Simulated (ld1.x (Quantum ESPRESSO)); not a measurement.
plutonium ultrasoft: all-electron and pseudo phase curves

| Item | Value |
| --- | --- |
| Element | plutonium (Pu) |
| Generator | ld1.x (Quantum ESPRESSO) 7.5 |
| Type | ultrasoft |
| Functional | PBE |
| Relativity | scalar-relativistic |
| Frozen core | [Xe] 4f14 5d10 |
| Valence charge | 16 |
| Reference configuration | 5f6 6s2 6p6 6d0 7s1 7p1 |
| Partial waves | 6s (bound): rcut 1.80, rcutus 2.00 bohr; 7s (bound): rcut 1.80, rcutus 2.00 bohr; 6p (bound): rcut 2.60, rcutus 3.35 bohr; 7p (bound): rcut 2.60, rcutus 3.35 bohr; 6d (bound, empty): rcut 2.40, rcutus 3.20 bohr; 6d channel at 0.7 Ry: rcut 2.40, rcutus 3.20 bohr; 5f (bound): rcut 1.70, rcutus 1.80 bohr; 5f channel at 3.15 Ry: rcut 1.70, rcutus 1.80 bohr |
| Local potential | all-electron potential smoothed inside 1.90 bohr (lloc = -2) |
| Core correction | none |
| Augmentation charge | built from norm-conserving waves at rcut, not smoothed further |

The phase is arctan(r·u′/u) with u = r·R(r), unwrapped; energies in Ry, scanned from -6 to 5 Ry. A pole is an energy at which the radial function vanishes at the test radius. The pseudo phase is shifted by a multiple of π to meet the all-electron one at the reference energy, and phase errors are pseudo minus all-electron; the curves can meet again beyond the range given. Levels narrower than the energy grid can be missing from the lists of poles.

```
channel  radius (bohr)  reference energy (Ry)  poles, all-electron       poles, pseudo  unbroken range about the reference energy with phases within 0.05 rad  phase error 1 Ry above the reference energy (rad)
      s           3.67                  -0.35          -3.70, 0.81  -3.78, -1.15, 1.41                                       not even at the reference energy                                             +0.114
      p           3.67                  -0.12          -1.71, 2.01         -1.78, 1.47                                       not even at the reference energy                                             +0.111
      d           3.67                  -0.18           0.28, 3.92          0.21, 3.96                                       not even at the reference energy                                             -0.024
      f           3.67                  -0.26          -0.22, 2.46   -0.30, 2.68, 3.63                                       not even at the reference energy                                             -0.006
```

An occupied level of the Bessel-basis test differs from the generator's by 0.53 Ry, so cutoffs and ghosts were not judged. Its overlap operator is not positive definite in a basis up to 400 Ry (lowest eigenvalue p -0.20), so the file is unfit for use: the generalised eigenproblem breaks down once the basis is large enough, and its test numbers describe a broken file. The potential misses its own reference levels by up to 1.1 eV, so it is not fit for use.

Phases in the p channel:

```csv
E (Ry),all-electron,pseudo
-6.00,1.454,1.456
-5.48,1.448,1.450
-4.96,1.441,1.443
-4.44,1.433,1.436
-3.92,1.422,1.426
-3.40,1.408,1.413
-2.88,1.388,1.396
-2.36,1.353,1.361
-1.84,0.888,-1.293
-1.32,-1.779,-1.760
-0.80,-1.874,-1.821
-0.28,-2.062,-1.917
0.24,-2.922,-2.210
0.76,-4.297,-4.011
1.28,-4.578,-4.639
1.80,-4.683,-4.803
2.32,-4.749,-4.938
2.84,-4.810,-5.174
3.36,-4.891,-5.992
3.88,-5.072,-7.200
4.40,-6.085,-7.532
4.92,-7.458,-7.654
```

The run behind this needed 3 s (wall time) on one thread (processor not recorded).
